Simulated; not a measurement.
Question: All-electron atom: Fr32+ in [Kr] 4d10 4f9. Calculated with a radial shooting solver on a logarithmic mesh with Libxc functionals: scalar-relativistic Kohn-Sham, PBEsol, spin-polarised, spherical densities, finite nucleus; open shells are filled with parallel spins first (spin-orbit coupling, left out, can overturn this in heavy ions); Fermi nuclear charge, rms radius 5.6951 fm. Some entries of the table are withheld. Estimate them.

| orbital | occ. | eigenvalue (hartree) | <r^2> (bohr^2) |
|---|---|---|---|
| 1s down | 1 | -3761.610 | 0.0003058 |
| 1s up | 1 | -3761.609 | 0.0003058 |
| 2s up | 1 | -720.4562 | 0.004601 |
| 2s down | 1 | -720.4454 | 0.004600 |
| 2p up | 3 | -615.5174 | 0.004004 |
| 2p down | 3 | -615.5084 | 0.004004 |
| 3s up | 1 | -206.9702 | 0.02938 |
| 3s down | 1 | -206.7368 | 0.02934 |
| 3p up | 3 | -177.3417 | 0.03085 |
| 3p down | 3 | -177.0998 | 0.03080 |
| 3d up | 5 | -149.4323 | 0.02556 |
| 3d down | 5 | -149.2447 | 0.02550 |
| 4s up | 1 | (1) | 0.1312 |
| 4s down | 1 | (2) | 0.1315 |
| 4p up | 3 | (3) | 0.1480 |
| 4p down | 3 | (4) | 0.1484 |
| 4d up | 5 | -56.56394 | 0.1561 |
| 4d down | 5 | -56.24896 | 0.1567 |
| 4f up | 7 | -45.28221 | 0.1445 |
| 4f down | 2 | -44.92529 | 0.1455 |

Answer: 
(1) 4s up eigenvalue (hartree): -77.36156
(2) 4s down eigenvalue (hartree): -77.02321
(3) 4p up eigenvalue (hartree): -67.29734
(4) 4p down eigenvalue (hartree): -66.97897

Time and hardware: the run behind this needed 0.22 s of wall time on one thread (processor not recorded).
